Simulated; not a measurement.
Results of a calculation; reference values are marked as such.
Effect of the nuclear size on the seaborgium ion Sg7+, [Rn] 5f13. Level of theory: Dirac Kohn-Sham, relativistic LDA (MacDonald-Vosko exchange, VWN5 correlation), spin-unpolarised, spherical densities, finite nucleus; open shells fill j = l - 1/2 first; Fermi nuclear charge, rms radius 5.97 fm (a radial shooting solver on a logarithmic mesh with Libxc functionals). The rms radius is varied about that value; shifts are against it.

rms radius (fm)  total energy shift (eV)  density at nucleus (e/bohr^3)  1s1/2 shift (meV)  2s1/2 shift (meV)  5p1/2 shift (meV)  6s1/2 shift (meV)  6p1/2 shift (meV)  5f7/2 shift (meV)  7s1/2 (empty) shift (meV)
5.1193                              -381                      2.271e+07            -139000             -27500              -68.5               -122              -11.9               12.4                      -31.4
5.5668                              -181                      2.124e+07             -66100             -13100              -32.7              -58.1              -5.69               5.90                      -15.0
5.9666                                 0                      2.009e+07              0.000              0.000              0.000              0.000              0.000              0.000                      0.000
6.4081                               203                      1.897e+07              74100              14600               36.7               65.0               6.41              -6.61                       16.7
6.5871                               286                      1.856e+07             104000              20600               51.8               91.6               9.04              -9.31                       23.6

Slopes of the eigenvalues against <r^2> in GHz/fm^2, as finite differences over the two radii next to the reference (eigenvalue slopes, not the field-shift constants of lines): 1s1/2 3360000, 2s1/2 664000, 5p1/2 1670, 6s1/2 2960, 6p1/2 290, 5f7/2 -300, 7s1/2 (empty) 761.

Cost: 5 timed runs behind this needed 0.15 to 0.16 s of wall time each (median 0.15 s), on one thread (processor not recorded).
